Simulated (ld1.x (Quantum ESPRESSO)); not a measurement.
**Transferability test, TM potential for Sc**

scandium (Sc), norm-conserving Troullier–Martins (Kleinman–Bylander form), made with ld1.x (Quantum ESPRESSO) 7.5 (BLYP, fully relativistic). Core [Ne], reference 3s2 3p6 3d1 4s2 4p0. Waves: 3s (bound): rc 1.50 bohr; 3p (bound): rc 1.35 bohr; 3d (bound): rc 2.45 bohr. Local part: the d channel. Core correction: a·sin(br)/r model core inside 0.75 bohr.

Open shells are filled in proportion to 2j + 1 (rel_dist='average').

Occupied shells without a wave of their own: 4s. They enter only through the test configuration that unscreens the potential, and ld1.x also counts them in the model core charge.

Energies are relative to the spin-unpolarised reference configuration 3s2 3p6 3d1 4s2 4p0; without spin polarisation the order of configurations can differ from experiment. The d channel is local and has no spin–orbit splitting in the pseudo-atom.

ld1.x takes every shell without a wave as core, so the model core holds the 4s electrons as well and exchange and correlation see them twice. This cancels in the reference configuration, but the file is broken for other ones, and its errors say nothing about a proper core correction.

| valence configuration | charge | ΔE all-electron (eV) | error AE − PS (meV) |
| --- | --- | --- | --- |
| 3s2 3p6 3d1 4s1 4p0 | +1 | 6.824 | -372 |
| 3s2 3p6 3d1 4s0 4p0 | +2 | 19.731 | -1426 |
| 3s2 3p6 3d0 4s0 4p0 | +3 | 44.599 | -2363 |
| 3s2 3p6 3d0 4s2 4p1 | 0 | 3.529 | +22 |
| 3s2 3p6 3d2 4s1 4p0 | 0 | 1.669 | -23 |
| 3s2 3p6 3d1 4s0 4p1 | +1 | 10.319 | -1095 |
| 3s1 3p6 3d1 4s2 4p0 | +1 | 61.678 | +442 |

These tests converged, but a pseudo level misses the all-electron one widely, so the file describes the atom poorly there or has found another state: 3s2 3p6 3d0 4s0 4p0: empty 4s by 2.8 eV. ld1.x printed “convergence not achieved” for 1 of the counted tests; its residual had stalled under 1e-8, short of the target of 1e-14.

Time and hardware: the calculation behind this took 2 s of wall time on one thread (processor not recorded).
